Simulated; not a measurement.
`F[SiH2][CH2][SnH2][F]`, charge 0, multiplicity 1.

Task: Give a relaxed structure at PBE0-D4/def2-TZVP. (Best estimate.)

Result: Computed: 
Cartesian coordinates in Å:
```
F -1.662 -1.534 1.954
Si -0.652 -0.412 1.406
C -0.429 -0.672 -0.421
Sn 0.895 0.759 -1.280
F 1.379 1.828 0.259
H 0.627 -0.587 2.130
H -1.268 0.904 1.687
H -1.394 -0.593 -0.929
H -0.024 -1.669 -0.610
H 0.159 1.858 -2.353
H 2.369 0.118 -1.840
```
Point group Cs.
This is one stationary point; other conformers may exist.

Wall time of a run on this molecule (11 atoms): PBE0-D4/def2-TZVP relaxation, 38 s. It ran on one NVIDIA H100 GPU, with 2 threads of AMD EPYC 7R13. The host and GPU were shared, so the time is rough. The program was a development build.
